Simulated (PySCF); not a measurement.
The same groups moved round the core (propene cyano+silyl). Isolated molecules, 0 K electronic values unless said otherwise. One relaxed conformer stands for each flexible species; it need not be the lowest. Strings in code marks are SMILES.

Delta-SCF ions had no search for a lower state. 

A: `N#CC/C=C\[SiH3]`
B: `N#C/C=C\C[SiH3]`
C: `C=C[C@@H]([SiH3])C#N`
D: `C=C(C#N)C[SiH3]`
E: `C/C([SiH3])=C\C#N`
F: `[SiH3]/C(=C/C)C#N`

Put the candidates in order of vertical ionisation energy (Delta-SCF), lowest first, for M06-2X/def2-TZVP // B3LYP-D3(BJ)/def2-TZVP (PySCF).

B (9.82 eV), D (9.94 eV), C (10.02 eV), F (10.11 eV), E (10.18 eV), A (10.39 eV)
